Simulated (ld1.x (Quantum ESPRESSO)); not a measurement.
# Po TM: all-electron and pseudo phase curves

ld1.x (Quantum ESPRESSO) 7.5 input, shortened:

```
&input
   title='Po', zed=84., rel=2, dft='PBE', iswitch=3,
   config='[Xe] 4f14 5d10 6s1.75 6p4.25 6d-2', rel_dist='average'
 /
 &inputp
   pseudotype=2, tm=.true., lloc=1,
   nlcc=.false.
 /
3
6S  1  0   1.75   0.00  1.40  1.40  0.0
6D  3  2  -2.00  -0.10  1.70  1.70  0.0
6P  2  1   4.25   0.00  1.75  1.75  0.0
 &test
   configts(1)='6s1.75 6p4.25'
 /
```

Open shells are filled in proportion to 2j + 1 (rel_dist='average').

The phase is arctan(r·u′/u) with u = r·R(r), unwrapped; energies in Ry, scanned from -3 to 5 Ry. A pole is an energy at which the radial function vanishes at the test radius. The pseudo phase is shifted by a multiple of π to meet the all-electron one at the reference energy, and phase errors are pseudo minus all-electron; the curves can meet again beyond the range given. Levels narrower than the energy grid can be missing from the lists of poles. Where the grid stepped over a known ghost or core level, its pole and its step of π were put in at the level’s energy.

Q: For each channel, where are the poles, and over which energies does the pseudopotential scatter like the atom?

A:

```csv
channel,radius (bohr),reference energy (Ry),"poles, all-electron","poles, pseudo",unbroken range about the reference energy with phases within 0.05 rad,phase error 1 Ry above the reference energy (rad)
s,1.89,-1.25,3.72,5.00,below 5.0,+0.014
p1/2,1.89,-0.56,none,3.39,not even at the reference energy,+0.753
p3/2,1.89,-0.38,none,3.39,not even at the reference energy,-0.257
d3/2,1.89,-0.10,-1.93,"-1.73, -1.15",-1.2 to 2.8,+0.004
d5/2,1.89,-0.10,-1.58,"-2.63, -1.49",-1.8 to 3.3,+0.003
```

Note: ghost states, extra bound levels that the all-electron valence spectrum of the same l lacks: s at -141.6 eV, d3/2 at -15.7 eV. A true bound ghost makes a file unfit for plane-wave use. The potential misses its own reference levels by up to 2.0 eV, so it is not fit for use.

Phases in the d3/2 channel:

```tsv
E (Ry)	all-electron	pseudo
-3.00	-0.247	3.989
-2.76	-0.979	3.533
-2.52	-1.303	2.540
-2.28	-1.455	1.931
-2.04	-1.542	1.703
-1.80	-1.599	1.594
-1.56	-1.639	1.529
-1.32	-1.672	1.484
-1.08	-1.698	-1.691
-0.84	-1.721	-1.718
-0.60	-1.742	-1.741
-0.36	-1.762	-1.761
-0.12	-1.781	-1.781
0.12	-1.800	-1.800
0.36	-1.819	-1.818
0.60	-1.839	-1.837
0.84	-1.861	-1.857
1.08	-1.884	-1.878
1.32	-1.909	-1.901
1.56	-1.938	-1.926
1.80	-1.970	-1.954
2.04	-2.008	-1.986
2.28	-2.052	-2.024
2.52	-2.105	-2.067
2.76	-2.169	-2.120
3.00	-2.250	-2.184
3.24	-2.352	-2.264
3.48	-2.483	-2.366
3.72	-2.651	-2.498
3.96	-2.862	-2.667
4.20	-3.109	-2.881
4.44	-3.368	-3.134
4.68	-3.609	-3.400
4.92	-3.810	-3.647
```

The phases are scanned on a grid, which can step over a narrow ghost, so a range of agreement may be shorter than given.

The run behind this needed 4 s on one thread (processor not recorded).
